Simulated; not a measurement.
Results of a calculation; reference values are marked as such.
The actinium ion Ac17+, configuration [Xe] 4f14 5d4. Level of theory: scalar-relativistic Kohn-Sham, LB94 model potential, spin-polarised, spherical densities, finite nucleus; open shells are filled with parallel spins first (spin-orbit coupling, left out, can overturn this in heavy ions); Fermi nuclear charge, rms radius 5.6697 fm (a radial shooting solver on a logarithmic mesh with Libxc functionals). Some entries of the table are withheld. Estimate them.

orbital  occ.  eigenvalue (hartree)  <r> (bohr)
1s down     1             -3956.909     0.01431
1s up       1             -3956.908     0.01431
2s up       1             -741.8203     0.06011
2s down     1             -741.8096     0.06011
2p up       3             -625.5887     0.05552
2p down     3             -625.5810     0.05552
3s up       1             -194.7490      0.1550
3s down     1             -194.7366      0.1550
3p up       3             -162.1803      0.1584
3p down     3             -162.1677      0.1584
3d up       5             -132.3793      0.1438
3d down     5             -132.3567      0.1438
4s up       1             -57.71668      0.3373
4s down     1             -57.68671      0.3374
4p up       3             -47.07087      0.3615
4p down     3             -47.04925      0.3618
4d up       5             -35.81779      0.3752
4d down     5             -35.80273      0.3756
4f up       7                   (1)         (2)
4f down     7                   (3)         (4)
5s down     1             -21.59456      0.6897
5s up       1             -21.59018      0.6919
5p up       3             -18.15289      0.7650
5p down     3             -18.12985      0.7620
5d up       4             -14.31460      0.8603
5d down     0             -14.26492      0.8567

Answer. 
(1) 4f up eigenvalue (hartree): -23.71019
(2) 4f up <r> (bohr): 0.3731
(3) 4f down eigenvalue (hartree): -23.70153
(4) 4f down <r> (bohr): 0.3735

Run time: the run behind this took 0.27 s on one thread (processor not recorded).
